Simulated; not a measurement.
Dispersion coefficients C6 (hartree bohr^6) between ground-configuration atoms and ions, from the Casimir-Polder integral (3/pi) of alpha_A(iw) alpha_B(iw). All-electron calculation, scalar-relativistic Kohn-Sham, exchange-only LDA, spin-polarised, spherical densities, finite nucleus; open shells are filled with parallel spins first (spin-orbit coupling, left out, can overturn this in heavy ions); Fermi nuclear charge, rms radius of each element as measured or else 0.836 A^(1/3) + 0.57 fm. Program: a radial shooting solver on a logarithmic mesh with Libxc functionals. Response by self-consistent Sternheimer equations with the Hartree and adiabatic exchange-only LDA kernel, the relativistic mass of each level held fixed and spin-orbit coupling left out. For heavy and open-shell atoms this level of theory can miss by tens of per cent.

C6,Fm3+,In2+,Db2+,Eu+,Sn+,Mo+,Hf
Fm3+,49.54,,,,,,
In2+,53.31,64.81,,,,,
Db2+,91.23,113.0,197.7,,,,
Eu+,131.3,187.0,332.3,676.5,,,
Sn+,89.61,116.2,204.5,358.0,214.8,,
Mo+,80.09,102.1,179.3,311.7,187.3,164.0,
Hf,184.3,266.6,474.8,960.7,513.7,445.7,1371

Static polarisabilities (bohr^3): Fm3+ ([Rn] 5f11) 7.039, In2+ ([Kr] 4d10 5s1) 13.32, Db2+ ([Rn] 5f14 6d2 7s1) 24.25, Eu+ ([Xe] 4f7 6s1) 76.89, Sn+ ([Kr] 4d10 5s2 5p1) 27.70, Mo+ ([Kr] 4d5) 24.73, Hf ([Xe] 4f14 5d2 6s2) 106.3. The combination rule 2 Ca Cb / ((alpha_b/alpha_a) Ca + (alpha_a/alpha_b) Cb) gives 257.9 for In2+-Hf, against 266.6 from the integral.

Time and hardware: 7 timed runs behind this took 0.91 to 2.2 s of wall time each (median 1.5 s), on one thread (processor not recorded).
